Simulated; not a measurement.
The input (input.yaml):

```yaml
crystal:
  periodic: [false, false, false]
  atoms:
    - { symbol: B, position_ang: [-2.6649, 0.4492, 0.28] }
    - { symbol: S, position_ang: [-1.2796, 0.7108, 1.4621] }
    - { symbol: S, position_ang: [-0.0268, 1.4462, -0.0939] }
    - { symbol: C, position_ang: [0.8024, -0.1768, -0.471] }
    - { symbol: O, position_ang: [1.2863, -0.1674, -1.7688] }
    - { symbol: Al, position_ang: [2.1846, -0.5849, 0.8326] }
    - { symbol: H, position_ang: [-3.4425, 1.3848, 0.0882] }
    - { symbol: H, position_ang: [-2.8095, -0.5092, -0.3176] }
    - { symbol: H, position_ang: [-0.0359, -0.9731, -0.3629] }
    - { symbol: H, position_ang: [0.5232, -0.1235, -2.3611] }
    - { symbol: H, position_ang: [3.6679, -0.8264, 0.3367] }
    - { symbol: H, position_ang: [1.8718, -0.6849, 2.4097] }
basis:
  gaussian: { orbitals: "6-31G" }
hamiltonian:
  xc: pbe0
relax:
  f_tol: 0.02
  max_steps: 50
```

Launched with:

```bash
$ dft run input.yaml --threads 1 --pin off --max-ram 2048MiB --backend cpu --events-out ev --progress --plain --runs-dir out
```

Hardware: 1 thread of Intel(R) Xeon(R) Processor @ 2.70GHz, on a shared host.

Problem. Roughly how long does this run take, and how much memory?

Solution. 4.8 min, with a peak of 0.2 GiB, for 50 ionic steps.
